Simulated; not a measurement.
Consider the cleavage of the Si–B bond: `FB([SiH3])[SeH]` + `[CH3][In]([NH2])[OH]` → `[CH3][In]([NH2])[O][SiH3]` + `FB[SeH]`.

Calculated with an electronic-structure code (gas phase, PBE0-D4/def2-TZVP geometries, no zero-point term in ΔE). CCSD(T)/CBS adds triple-zeta CCSD(T) − MP2 to the extrapolated MP2 energy (def2 sets, frozen cores). DFT in def2-TZVPP. Elements past krypton have def2 core potentials. For In, Se outer-core shells are correlated without core-valence functions, which leaves a few kJ/mol of doubt a bond. Scalar relativity is left out up to krypton. One conformer a species, not always the lowest.

```csv
level,ΔE (kJ/mol)
r2SCAN,-124.6
SCS-MP2/def2-QZVPP,-142.9
```

Q: What does CCSD(T)/CBS give? (Estimate.)

A: the program gave: -131.1 kJ/mol. The listed levels differ from it by 6.5, -11.8 kJ/mol.

Largest T1 diagnostic among the species: 0.015.

In def2-TZVPP, CCSD(T) changes the Hartree–Fock value by +27.1 kJ/mol (the triples alone add +3.8 kJ/mol) and MP2 changes it by +19.8 kJ/mol. From PBE to PBE0 (25 % exact exchange), in def2-TZVPP and without D4, ΔE moves by −11.7 kJ/mol.

CCSD(T)/CBS has its own doubt, a few kJ/mol and more with outer-core shells, so smaller differences from it don't rank the levels.

Wall-clock times of runs on species here: PBE0-D4/def2-TZVP vibrational analysis (3 runs), 41 to 89 s each. They ran on 2 to 4 threads of AMD EPYC 7R13 or Arm Neoverse V2 (where recorded), plus one NVIDIA H100 GPU for one of the runs. Some shared hosts and GPUs; development build.
